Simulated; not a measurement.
A set of 12 reactions (isomerisation), with CCSD(T)/CBS values in kJ/mol:

| reaction | ΔE |
| --- | --- |
| `COC(=O)CCO` → `COCOC(C)=O` | 29.0 |
| `OC1=COC1` → `O=CC1CO1` | -64.5 |
| `CC1(F)C=C1` → `CCC#CF` | 19.9 |
| `OC1C[SiH2]1` → `C1OC[SiH2]1` | -10.0 |
| `CBOCO` → `BC(O)OC` | 241.0 |
| `OC1C[SiH2]1` → `[SiH3]C1CO1` | 6.3 |
| `ClBC1CO1` → `O=CCBCl` | -103.3 |
| `C#CCC(=O)O` → `C#CCOC=O` | 66.7 |
| `C=CC(=C)[SiH3]` → `CCC1=C[SiH2]1` | 51.9 |
| `CC1(O)CC1` → `C=C(C)CO` | -22.5 |
| `C=NC(C)(O)F` → `CC(O)(F)C=N` | -11.4 |
| `COC#N` → `N=C=CO` | 63.5 |

Program: an electronic-structure code. Geometries: PBE0-D4/def2-TZVP. ΔE: electronic, gas phase. CBS: MP2 limit from def2 TZ/QZ plus the TZ coupled-cluster correction, frozen cores. Functionals use def2-TZVPP. B3LYP here is the variant with VWN-RPA as its local correlation; programs differ in this. One conformer a species, not always the lowest. Close contacts that the SMILES don't draw, and that count in the energies: O···B 1.65 Å in `BC(O)OC`.

**Question.** Give the mean, mean absolute and largest difference (level minus CCSD(T)/CBS, kJ/mol) for: PBE-D4, PBE0-D4, B3LYP-D4, ωB97X-V, ωB97M-V, B2PLYP, r2SCAN, PBE0, B3LYP, CCSD(T)/def2-TZVPP, HF/def2-QZVPP, MP2/def2-QZVPP, SCS-MP2/def2-QZVPP, MP2/CBS(def2). (Estimate.)

**Answer.** The program gave:
```tsv
level	mean	mean absolute	largest
PBE-D4	-2.9	7.2	-23.0
PBE0-D4	0.1	6.7	15.4
B3LYP-D4	-3.7	5.7	10.9
ωB97X-V	-0.9	7.2	15.8
ωB97M-V	-0.6	3.5	-9.1
B2PLYP	-2.8	4.2	-8.6
r2SCAN	-1.4	6.2	-14.2
PBE0	-0.1	6.5	-17.3
B3LYP	-4.2	5.7	-9.2
CCSD(T)/def2-TZVPP	-1.1	2.9	7.3
HF/def2-QZVPP	-3.0	16.3	32.8
MP2/def2-QZVPP	1.8	4.5	12.0
SCS-MP2/def2-QZVPP	-0.7	4.5	16.7
MP2/CBS(def2)	2.3	4.7	-12.1
```

The largest T1 diagnostic in the set is 0.015, for `C#CCOC=O` (customary mark 0.02).

CCSD(T)/CBS is a level of theory with its own doubt, and the functionals carry their triple-zeta basis error, so these figures describe this set and don't rank the functionals.

Wall times of runs on species here (7 to 15 atoms): PBE0-D4/def2-TZVPP single point (23 runs), 0.9 to 4.8 s each on 2 to 4 threads, plus one NVIDIA H100 GPU for 2 of the runs; PBE0-D4/def2-TZVP vibrational analysis (16 runs), 31 s to 3.4 min each on 2 to 4 threads. They ran on various AMD EPYC, Arm Neoverse and Intel Xeon processors (where recorded). Some hosts and some GPUs were shared, so the times are rough. The program was a development build.
